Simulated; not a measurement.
Exchange energies: the exact (Fock) value of the Kohn-Sham orbitals and density-functional approximations, as 100 (|E| - |E exact|)/|E exact|, negative where the magnitude is too small. Species: Lr67+ [Kr]; Mn2+ [Ar] 3d5; Fr4+ [Hg] 6p3. Calculated with a radial shooting solver on a logarithmic mesh with Libxc functionals: non-relativistic Kohn-Sham, r2SCAN, spin-polarised, spherical densities, point nucleus; meta-GGA in the generalised Kohn-Sham scheme. Every spin shell is full or empty, so the densities are truly spherical. Functionals are evaluated on that one density, not self-consistently.

[
 {"functional": "exact (hartree)", "Lr67+": "-349.399", "Mn2+": "-50.6779", "Fr4+": "-393.317"},
 {"functional": "LDA", "Lr67+": "-4.67", "Mn2+": "-6.57", "Fr4+": "-3.72"},
 {"functional": "revPBE", "Lr67+": "-0.23", "Mn2+": "-0.13", "Fr4+": "-0.30"},
 {"functional": "PW91", "Lr67+": "+0.02", "Mn2+": "+0.01", "Fr4+": "-0.01"},
 {"functional": "OPTX", "Lr67+": "+1.49", "Mn2+": "+0.54", "Fr4+": "+1.94"},
 {"functional": "WC", "Lr67+": "-0.80", "Mn2+": "-1.18", "Fr4+": "-0.65"},
 {"functional": "B86b", "Lr67+": "+0.02", "Mn2+": "+0.13", "Fr4+": "-0.05"},
 {"functional": "EV93", "Lr67+": "-0.23", "Mn2+": "+0.57", "Fr4+": "-0.57"},
 {"functional": "APBE", "Lr67+": "+0.31", "Mn2+": "+0.56", "Fr4+": "+0.18"},
 {"functional": "TPSS", "Lr67+": "-0.34", "Mn2+": "+0.13", "Fr4+": "-0.49"},
 {"functional": "revTPSS", "Lr67+": "-0.95", "Mn2+": "-0.60", "Fr4+": "-0.94"},
 {"functional": "SCAN", "Lr67+": "+0.10", "Mn2+": "+0.31", "Fr4+": "+0.01"},
 {"functional": "MS2", "Lr67+": "-0.62", "Mn2+": "-0.14", "Fr4+": "-0.71"},
 {"functional": "TASK", "Lr67+": "-2.12", "Mn2+": "-2.70", "Fr4+": "-1.79"},
 {"functional": "MVS", "Lr67+": "-0.03", "Mn2+": "-0.01", "Fr4+": "+0.05"}
]

Run times: 3 timed runs behind this took 0.35 to 0.57 s of wall time each, on one thread (processor not recorded).
